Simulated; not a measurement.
Reaction (ligand exchange at the Al–C bond): `[SiH3][CH2][AlH][Cl]` + `BCO` → `BC[O][AlH][Cl]` + `C[SiH3]`

Computed with an electronic-structure code on PBE0-D4/def2-TZVP structures; ΔE is electronic, products minus reactants. CBS: MP2 limit from def2 TZ/QZ plus the TZ coupled-cluster correction, frozen cores. This one scheme is used for every species. Functionals use def2-TZVPP. B3LYP here is the variant with VWN-RPA as its local correlation; programs differ in this. Each species was taken in one conformer, which may not be the lowest. Close contacts that the SMILES don't draw, and that count in the energies: O···B 1.68 Å in `BCO`.

CCSD(T)/CBS gives -123.6 kJ/mol.

Question: Another level gave -122.7 kJ/mol. Which?
A. B3LYP-D4/def2-TZVPP
B. r2SCAN/def2-TZVPP
C. HF/def2-TZVPP
D. PBE/def2-TZVPP

Answer: B. r2SCAN -122.7, B3LYP-D4 -136.4, HF/def2-TZVPP -166.2, PBE -109.8 kJ/mol.

Largest T1 diagnostic among the species: 0.012.

From PBE to PBE0 (25 % exact exchange), in def2-TZVPP and without D4, ΔE moves by −5.6 kJ/mol. In def2-TZVPP, CCSD(T) changes the Hartree–Fock value by +44.5 kJ/mol (the triples alone add +7.0 kJ/mol) and MP2 changes it by +46.3 kJ/mol.

CCSD(T)/CBS has its own doubt, a few kJ/mol and more with outer-core shells, so smaller differences from it don't rank the levels.

Wall-clock times of runs on species here (8 to 10 atoms): PBE0-D4/def2-TZVPP single point (4 runs), 0.7 to 8.5 s each; CCSD(T)/def2-TZVPP single point (4 runs), 3.9 s to 6.2 min each. They ran on 2 to 4 threads of various Arm Neoverse and Intel Xeon processors. The hosts were shared with other jobs. The program was a development build.
